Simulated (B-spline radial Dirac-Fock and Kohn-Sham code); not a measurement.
Compton profile of Cf⁶⁸⁺

System: Cf⁶⁸⁺, configuration 1s2 2s2 2p6 3s2 3p6 3d10 4s2.

Model: the impulse approximation on Dirac-Fock orbitals of the configuration average with a finite nucleus. Program: a radial B-spline solver. pz is in atomic units of momentum; subshell profiles are per electron, for a selection of subshells; open shells are spread over both j values by their weights.

```tsv
pz	J total	J 1s1/2	J 2p3/2	J 3d3/2	J 4s1/2
3.8	0.7300	0.00667	0.0141	0.0216	0.0460
5.5	0.6649	0.00665	0.0141	0.0216	0.0252
7.9	0.5934	0.00660	0.0140	0.0214	0.0131
11	0.5116	0.00652	0.0137	0.0204	0.0120
16	0.3606	0.00632	0.0128	0.0165	0.00573
23	0.2055	0.00596	0.0106	0.00928	0.00144
34	0.09283	0.00523	0.00637	0.00262	0.000976
49	0.03708	0.00413	0.00254	0.000426	0.000150
70	0.01434	0.00277	0.000644	4.51e-05	4.33e-05
100	0.005515	0.00149	0.000109	3.61e-06	3.43e-05
```

Question: What is the peak value J(0), and which subshell contributes most to it?

Answer: J(0) = 0.8310. The 4s1/2 subshell gives the largest part, 21 %.

Mean momentum ⟨p⟩ by subshell (a.u.): 1s1/2 127, 2s1/2 45.0, 2p1/2 58.0, 2p3/2 44.7, 3s1/2 22.6, 3p1/2 26.7, 3p3/2 22.9, 3d3/2 27.3, 3d5/2 26.2, 4s1/2 14.2.

Values without a named source are computed, but for edge energies of neutral atoms, which are taken from tables.
